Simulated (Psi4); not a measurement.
Input for Psi4:
```
memory 2 GB

molecule mol {
1 1
C    -0.002231    1.216252   -0.237157
O     0.062536   -0.002934    0.545532
C     0.018553   -1.212997   -0.252606
H     0.037133    2.060339    0.449885
H     0.874227    1.243769   -0.883843
H    -0.908753    1.263320   -0.841643
H     0.072429   -2.064957    0.423650
H    -0.887096   -1.267878   -0.857741
H     0.895283   -1.217288   -0.899494
H    -0.681439   -0.013357    1.183507
}

set {
  basis 6-31g
  reference rks
}

energy('wb97x')
print_variables()
```

Q: Give the total energy at the level WB97X/6-31G run with Psi4.

A: -155.2411 Eh

Q: What is the computed number of basis functions (WB97X/6-31G)?

A: 41

Q: Give the nuclear repulsion energy at the level WB97X/6-31G.

A: 91.1916 Eh
